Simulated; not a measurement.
Born–Oppenheimer molecular dynamics of C3H9ClSi2 (15 atoms, charge 0, multiplicity 1). It starts from a relaxed structure.

Method: RKS r2SCAN-D4/STO-3G.

```yaml
ensemble: NVE (velocity Verlet)
time_step: 0.5 fs
steps_asked: 102
starting_velocities_drawn_for: 700 K
seed: 768436
```

Frames 1 fs apart, positions in Å, forces in eV/Å.

Velocities at 35.0 fs (Å/ps):

```
C -2.96 4.99 0.08
C -1.87 -2.79 9.95
Cl -0.72 -0.21 2.78
Si -1.76 -2.12 -3.98
Si 5.07 -1.73 -0.64
C 0.15 4.24 -6.40
H 21.54 34.48 -7.20
H -0.95 -28.27 -15.84
H 24.56 -5.21 5.09
H -27.74 25.25 7.52
H -11.00 5.96 0.61
H -16.59 -4.38 9.39
H -5.52 -7.88 1.78
H -6.20 13.39 -6.09
H 10.40 4.38 -7.28
```

```xyz
15
Properties=species:S:1:pos:R:3:forces:R:3 time_fs=35.0 energy_less_start_eV=0.653 T=315
C -2.107 -0.946 1.830 1.55 2.13 0.97
C -1.285 -0.030 1.248 -0.31 -1.42 0.06
Cl -0.301 1.057 2.377 -0.60 -0.22 -0.68
Si -1.065 0.023 -0.626 -0.90 1.73 -0.72
Si 1.053 -0.426 -1.318 0.44 -1.63 -1.05
C 2.086 1.029 -0.824 0.76 0.20 -0.47
H -2.550 -1.753 1.267 -0.66 -0.31 -0.31
H -2.243 -0.841 2.920 -0.22 -0.75 -0.25
H -1.454 1.466 -0.966 0.54 -1.69 0.19
H -2.131 -0.844 -1.187 0.66 0.39 0.43
H 1.574 -1.678 -0.589 -0.62 1.49 -1.12
H 1.254 -0.535 -2.862 -0.59 -0.14 2.25
H 2.224 1.089 0.252 -0.08 0.18 0.39
H 1.673 1.981 -1.198 0.18 -0.28 0.18
H 3.084 0.880 -1.269 -0.13 0.35 0.13
15
Properties=species:S:1:pos:R:3:forces:R:3 time_fs=36.0 energy_less_start_eV=0.543 T=380
C -2.109 -0.940 1.830 1.76 2.30 0.93
C -1.287 -0.034 1.258 0.05 -0.94 -0.41
Cl -0.302 1.057 2.380 -0.57 -0.21 -0.63
Si -1.067 0.021 -0.630 -0.67 1.53 -0.30
Si 1.058 -0.428 -1.319 0.05 -1.33 -0.88
C 2.087 1.033 -0.830 0.90 0.34 -0.31
H -2.532 -1.721 1.258 -1.13 -1.11 -0.84
H -2.245 -0.873 2.904 -0.31 -0.60 0.49
H -1.427 1.453 -0.960 0.41 -1.35 0.11
H -2.156 -0.817 -1.177 0.63 0.27 0.34
H 1.560 -1.665 -0.593 -0.44 1.20 -0.96
H 1.235 -0.540 -2.842 -0.48 -0.18 1.88
H 2.219 1.082 0.255 -0.08 0.23 0.04
H 1.668 1.992 -1.203 0.29 -0.55 0.29
H 3.093 0.887 -1.275 -0.40 0.39 0.25
15
Properties=species:S:1:pos:R:3:forces:R:3 time_fs=37.0 energy_less_start_eV=0.399 T=465
C -2.110 -0.932 1.831 1.44 1.70 0.64
C -1.289 -0.038 1.268 0.51 -0.35 -0.89
Cl -0.303 1.056 2.382 -0.53 -0.20 -0.59
Si -1.069 0.020 -0.634 -0.26 1.09 0.22
Si 1.064 -0.430 -1.320 -0.48 -0.69 -0.47
C 2.088 1.038 -0.837 0.92 0.31 0.03
H -2.525 -1.699 1.240 -1.22 -1.23 -0.94
H -2.250 -0.910 2.893 -0.36 -0.46 1.08
H -1.396 1.427 -0.953 0.21 -0.70 -0.03
H -2.175 -0.787 -1.164 0.50 0.09 0.20
H 1.542 -1.641 -0.607 -0.15 0.64 -0.64
H 1.211 -0.547 -2.805 -0.33 -0.24 1.12
H 2.212 1.077 0.259 -0.08 0.26 -0.32
H 1.666 1.999 -1.206 0.31 -0.61 0.30
H 3.099 0.896 -1.280 -0.48 0.39 0.29
15
Properties=species:S:1:pos:R:3:forces:R:3 time_fs=38.0 energy_less_start_eV=0.315 T=513
C -2.110 -0.923 1.833 0.57 0.34 0.33
C -1.290 -0.042 1.276 1.02 0.32 -1.37
Cl -0.304 1.056 2.385 -0.47 -0.19 -0.55
Si -1.071 0.019 -0.638 0.29 0.44 0.80
Si 1.069 -0.433 -1.321 -1.08 0.25 0.20
C 2.090 1.043 -0.844 0.81 0.11 0.41
H -2.529 -1.689 1.214 -0.91 -0.66 -0.50
H -2.258 -0.952 2.891 -0.32 -0.32 1.16
H -1.363 1.395 -0.947 -0.04 0.22 -0.22
H -2.189 -0.757 -1.150 0.27 -0.14 0.03
H 1.523 -1.611 -0.627 0.23 -0.19 -0.14
H 1.184 -0.556 -2.756 -0.16 -0.33 -0.05
H 2.204 1.075 0.260 -0.06 0.28 -0.56
H 1.666 2.000 -1.205 0.21 -0.45 0.23
H 3.100 0.910 -1.281 -0.36 0.34 0.25
15
Properties=species:S:1:pos:R:3:forces:R:3 time_fs=39.0 energy_less_start_eV=0.401 T=462
C -2.109 -0.914 1.835 -0.58 -1.33 0.35
C -1.291 -0.046 1.284 1.52 0.97 -1.80
Cl -0.306 1.056 2.387 -0.40 -0.16 -0.50
Si -1.073 0.018 -0.642 0.86 -0.29 1.38
Si 1.073 -0.436 -1.323 -1.67 1.35 1.02
C 2.092 1.048 -0.850 0.58 -0.22 0.70
H -2.542 -1.684 1.184 -0.44 0.17 0.19
H -2.270 -0.997 2.900 -0.19 -0.14 0.64
H -1.331 1.365 -0.942 -0.26 1.21 -0.42
H -2.200 -0.728 -1.135 0.01 -0.37 -0.15
H 1.506 -1.582 -0.648 0.63 -1.14 0.43
H 1.155 -0.568 -2.709 -0.02 -0.44 -1.45
H 2.196 1.075 0.255 -0.01 0.28 -0.59
H 1.668 1.996 -1.202 0.03 -0.14 0.08
H 3.098 0.927 -1.280 -0.07 0.26 0.13
15
Properties=species:S:1:pos:R:3:forces:R:3 time_fs=40.0 energy_less_start_eV=0.612 T=339
C -2.109 -0.906 1.837 -1.63 -2.77 0.68
C -1.291 -0.049 1.290 1.90 1.48 -2.12
Cl -0.307 1.055 2.389 -0.32 -0.14 -0.45
Si -1.075 0.017 -0.645 1.30 -0.80 1.84
Si 1.077 -0.438 -1.323 -2.07 2.23 1.70
C 2.095 1.052 -0.856 0.29 -0.57 0.81
H -2.559 -1.679 1.155 -0.01 0.82 0.79
H -2.283 -1.044 2.915 0.01 0.13 -0.16
H -1.301 1.346 -0.941 -0.41 1.94 -0.56
H -2.211 -0.702 -1.121 -0.22 -0.55 -0.31
H 1.495 -1.565 -0.665 0.95 -1.88 0.90
H 1.127 -0.584 -2.675 0.07 -0.54 -2.60
H 2.188 1.078 0.245 0.05 0.26 -0.40
H 1.671 1.992 -1.199 -0.18 0.23 -0.10
H 3.095 0.946 -1.278 0.28 0.15 -0.02
15
Properties=species:S:1:pos:R:3:forces:R:3 time_fs=41.0 energy_less_start_eV=0.733 T=268
C -2.110 -0.900 1.840 -2.28 -3.64 1.02
C -1.288 -0.052 1.295 2.04 1.74 -2.25
Cl -0.308 1.055 2.391 -0.23 -0.11 -0.41
Si -1.076 0.016 -0.648 1.49 -0.80 2.07
Si 1.081 -0.439 -1.324 -2.16 2.45 1.86
C 2.099 1.057 -0.861 0.03 -0.80 0.66
H -2.577 -1.665 1.134 0.24 1.13 1.12
H -2.296 -1.088 2.929 0.20 0.43 -0.86
H -1.275 1.346 -0.946 -0.44 2.06 -0.56
H -2.224 -0.682 -1.111 -0.33 -0.63 -0.40
H 1.492 -1.565 -0.673 1.03 -2.05 1.03
H 1.099 -0.606 -2.666 0.09 -0.54 -2.89
H 2.181 1.084 0.231 0.12 0.24 -0.03
H 1.672 1.989 -1.197 -0.34 0.48 -0.23
H 3.095 0.967 -1.276 0.55 0.06 -0.14
15
Properties=species:S:1:pos:R:3:forces:R:3 time_fs=42.0 energy_less_start_eV=0.649 T=317
C -2.113 -0.897 1.844 -2.37 -3.78 1.13
C -1.285 -0.052 1.298 1.86 1.67 -2.14
Cl -0.310 1.054 2.393 -0.14 -0.08 -0.37
Si -1.077 0.015 -0.650 1.42 -0.23 2.04
Si 1.083 -0.440 -1.323 -1.97 1.82 1.36
C 2.102 1.060 -0.866 -0.12 -0.78 0.29
H -2.592 -1.642 1.123 0.28 1.07 1.13
H -2.308 -1.129 2.934 0.33 0.69 -1.20
H -1.253 1.365 -0.956 -0.38 1.49 -0.41
H -2.240 -0.667 -1.104 -0.28 -0.61 -0.41
H 1.500 -1.585 -0.672 0.86 -1.54 0.77
H 1.071 -0.632 -2.684 0.11 -0.41 -2.15
H 2.174 1.092 0.217 0.18 0.20 0.39
H 1.670 1.992 -1.196 -0.39 0.50 -0.29
H 3.100 0.988 -1.275 0.60 -0.01 -0.17
15
Properties=species:S:1:pos:R:3:forces:R:3 time_fs=43.0 energy_less_start_eV=0.487 T=411
C -2.118 -0.897 1.848 -1.87 -3.18 0.95
C -1.280 -0.052 1.299 1.39 1.30 -1.81
Cl -0.311 1.054 2.394 -0.04 -0.06 -0.33
Si -1.077 0.013 -0.651 1.15 0.63 1.82
Si 1.085 -0.440 -1.323 -1.64 0.64 0.51
C 2.105 1.063 -0.871 -0.12 -0.51 -0.13
H -2.605 -1.608 1.123 0.10 0.67 0.82
H -2.316 -1.164 2.929 0.38 0.85 -1.10
H -1.234 1.397 -0.970 -0.29 0.54 -0.18
H -2.259 -0.659 -1.101 -0.07 -0.49 -0.35
H 1.516 -1.619 -0.664 0.52 -0.60 0.29
H 1.045 -0.663 -2.722 0.17 -0.15 -0.81
H 2.169 1.101 0.207 0.21 0.16 0.68
H 1.664 1.998 -1.199 -0.30 0.27 -0.25
H 3.111 1.009 -1.276 0.41 -0.06 -0.11
15
Properties=species:S:1:pos:R:3:forces:R:3 time_fs=44.0 energy_less_start_eV=0.446 T=436
C -2.124 -0.899 1.854 -0.88 -1.96 0.49
C -1.274 -0.050 1.299 0.71 0.72 -1.33
Cl -0.313 1.053 2.396 0.05 -0.04 -0.29
Si -1.077 0.012 -0.652 0.80 1.45 1.53
Si 1.087 -0.439 -1.321 -1.31 -0.63 -0.32
C 2.108 1.066 -0.875 -0.02 -0.08 -0.37
H -2.616 -1.567 1.131 -0.26 0.02 0.21
H -2.320 -1.190 2.913 0.34 0.85 -0.56
H -1.219 1.435 -0.985 -0.21 -0.43 0.06
H -2.279 -0.655 -1.101 0.22 -0.32 -0.25
H 1.536 -1.659 -0.653 0.15 0.37 -0.20
H 1.020 -0.695 -2.768 0.26 0.13 0.50
H 2.167 1.113 0.203 0.22 0.11 0.68
H 1.656 2.007 -1.204 -0.13 -0.10 -0.16
H 3.125 1.030 -1.278 0.06 -0.10 0.00
15
Properties=species:S:1:pos:R:3:forces:R:3 time_fs=45.0 energy_less_start_eV=0.584 T=354
C -2.131 -0.903 1.859 0.35 -0.48 -0.22
C -1.267 -0.048 1.297 -0.06 0.05 -0.80
Cl -0.314 1.052 2.397 0.14 -0.03 -0.26
Si -1.077 0.011 -0.652 0.48 2.05 1.24
Si 1.087 -0.439 -1.321 -1.03 -1.64 -0.92
C 2.111 1.069 -0.880 0.12 0.34 -0.32
H -2.631 -1.527 1.140 -0.72 -0.66 -0.49
H -2.322 -1.208 2.892 0.23 0.71 0.30
H -1.205 1.469 -1.000 -0.17 -1.18 0.26
H -2.296 -0.654 -1.104 0.52 -0.15 -0.14
H 1.558 -1.695 -0.644 -0.15 1.14 -0.57
H 0.998 -0.725 -2.809 0.35 0.39 1.47
H 2.166 1.125 0.205 0.20 0.06 0.39
H 1.646 2.015 -1.210 0.05 -0.44 -0.07
H 3.140 1.050 -1.279 -0.30 -0.15 0.11
15
Properties=species:S:1:pos:R:3:forces:R:3 time_fs=46.0 energy_less_start_eV=0.797 T=229
C -2.138 -0.907 1.865 1.41 0.78 -1.16
C -1.260 -0.046 1.295 -0.79 -0.58 -0.31
Cl -0.316 1.052 2.399 0.23 -0.01 -0.23
Si -1.077 0.011 -0.652 0.25 2.37 1.03
Si 1.088 -0.440 -1.320 -0.82 -2.27 -1.25
C 2.115 1.071 -0.885 0.19 0.62 -0.02
H -2.652 -1.493 1.145 -1.01 -1.08 -0.94
H -2.321 -1.220 2.873 0.09 0.48 1.21
H -1.193 1.492 -1.013 -0.16 -1.62 0.38
H -2.309 -0.654 -1.108 0.76 -0.02 -0.04
H 1.579 -1.720 -0.640 -0.36 1.60 -0.77
H 0.979 -0.752 -2.836 0.43 0.57 2.03
H 2.167 1.138 0.211 0.16 -0.01 -0.06
H 1.637 2.019 -1.217 0.18 -0.64 -0.01
H 3.152 1.068 -1.280 -0.55 -0.20 0.16
```

Of the whole run (51 fs, mean temperature of the second half 344 K): The conserved energy stayed within 0.52 meV per atom of its start (net change 0.15 meV per atom), so the integration is sound. The temperature averaged 0.49 of the 700 K drawn at the start: a run that starts near a minimum puts about half its kinetic energy into the potential. A run of 0.051 ps of so small a system gives no equilibrium averages. Limits of this set-up: minimal basis.

Run time: 13 min on 1 thread of Arm Neoverse V1 (shared host), peak memory 0.14 GiB.
